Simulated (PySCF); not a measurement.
HFSi, charge -1, doublet, geometry from GFN2-xTB (a state made from the parent by changing its charge; the spin is typed, not shown lowest); HF/def2-TZVP, IEF-PCM(acetonitrile) run with PySCF.

PySCF was given this input:
```python
from pyscf import gto, scf, solvent

mol = gto.Mole()
mol.atom = '''
    Si   -0.233021   -0.396633    0.507668
    H    -0.995402   -1.223252   -0.599320
    F     0.473077    0.752901   -0.723115
'''
mol.basis = 'def2-tzvp'
mol.charge = -1
mol.spin = 1
mol.verbose = 3
mol.build()

mf = scf.UHF(mol)
mf = mf.PCM()
mf.with_solvent.method = 'IEF-PCM'
mf.with_solvent.eps = 35.688
mf.kernel()
mf.analyze()
```

Q: Predict the main parts of the log of this PySCF run.

A: 
```
WARN: PCM is an experimental feature. It is still in testing.
Features and APIs may be changed in the future.

converged SCF energy = -389.098894631407  <S^2> = 0.78276849  2S+1 = 2.0325044
**** MO energy ****
                             alpha | beta                alpha | beta
MO #1   energy= -68.7420205165146  | -68.7373923887779  occ= 1 | 1
MO #2   energy= -26.1967199553132  | -26.193948007016   occ= 1 | 1
MO #3   energy= -6.08471876060103  | -6.07923780380664  occ= 1 | 1
MO #4   energy= -4.19601579591273  | -4.18426946654293  occ= 1 | 1
MO #5   energy= -4.18668045838275  | -4.18352589723532  occ= 1 | 1
MO #6   energy= -4.18489577027447  | -4.17350306483795  occ= 1 | 1
MO #7   energy= -1.47434562052285  | -1.46716062687072  occ= 1 | 1
MO #8   energy= -0.661051815490396 | -0.638237074238205 occ= 1 | 1
MO #9   energy= -0.576865772970434 | -0.570067661221514 occ= 1 | 1
MO #10  energy= -0.572754641800613 | -0.55453558096164  occ= 1 | 1
MO #11  energy= -0.507285299784968 | -0.482024706779754 occ= 1 | 1
MO #12  energy= -0.31432191865828  | -0.29066662963637  occ= 1 | 1
MO #13  energy= -0.22909143120139  | 0.101606884292395  occ= 1 | 0
MO #14  energy= 0.124965078669344  | 0.134224549289159  occ= 0 | 0
MO #15  energy= 0.178207931998598  | 0.200361832515789  occ= 0 | 0
MO #16  energy= 0.289063564797468  | 0.29934575202217   occ= 0 | 0
MO #17  energy= 0.314827798617576  | 0.367859666326061  occ= 0 | 0
MO #18  energy= 0.35328496594914   | 0.388669938052752  occ= 0 | 0
MO #19  energy= 0.366654422851411  | 0.403753732785883  occ= 0 | 0
MO #20  energy= 0.385628121576853  | 0.42055558019582   occ= 0 | 0
MO #21  energy= 0.437418793947483  | 0.449203335956207  occ= 0 | 0

To work with the spin densities directly, `use mulliken_meta_spin()` only printing them here.

 ** Mulliken spin pop alpha/beta on meta-lowdin orthogonal AOs **
 ** Mulliken Spin Density (per atom)  **
spin density of  0 Si =      0.98647
spin density of  1 H =     -0.01390
spin density of  2 F =      0.02743
 ** Mulliken pop alpha/beta on meta-lowdin orthogonal AOs **
 ** Mulliken atomic charges   ( Nelec_alpha | Nelec_beta ) **
charge of  0Si =     -0.10895  (     7.54771      6.56124 )
charge of  1H =     -0.21442  (     0.60026      0.61416 )
charge of  2F =     -0.67663  (     4.85203      4.82460 )

WARN: System has nonzero charge -1; the dipole moment is origin-dependent.
Location of origin: [0. 0. 0.]

Dipole moment(X, Y, Z, Debye):  0.11604,  0.19780, -0.25229
```
